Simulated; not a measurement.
System: SbCl, charge 0, multiplicity 3. 
Structure (B3LYP-D3(BJ)/def2-TZVP minimum search):
SMILES: [Cl][Sb]
```xyz
2

Sb     0.0000     0.0000    -0.5910
Cl     0.0000     0.0000     1.7731
```
Charge 0, spin multiplicity 3.

Basis-set convergence of Hartree-Fock and MP2 correlation energies (hartree) with the program. Conventions: valence correlation only, UHF/UKS for unpaired electrons, spin-orbit terms neglected. Frozen are the shells of the preceding noble gas and the d and f shells that filled before the atom's block. In def2 rows, elements after Kr have scalar-relativistic effective core potentials.

```json
[
 {"basis": "def2-SVP", "functions": "44", "E(HF)": "-698.64999", "E(corr, MP2)": "-0.18682"},
 {"basis": "def2-TZVPP", "functions": "92", "E(HF)": "-698.81875", "E(corr, MP2)": "-0.26283"},
 {"basis": "def2-QZVPP", "functions": "152", "E(HF)": "-698.83376", "E(corr, MP2)": "-0.29070"}
]
```

### Question
Extrapolate the correlation energy of the two largest sets (X = 3 and 4) as X^-3.

### Answer
E(corr) = (64·(-0.29070) - 27·(-0.26283))/37 = -0.3110 Eh, an estimate of the basis-set limit. The largest set recovers 93.5 % of it.
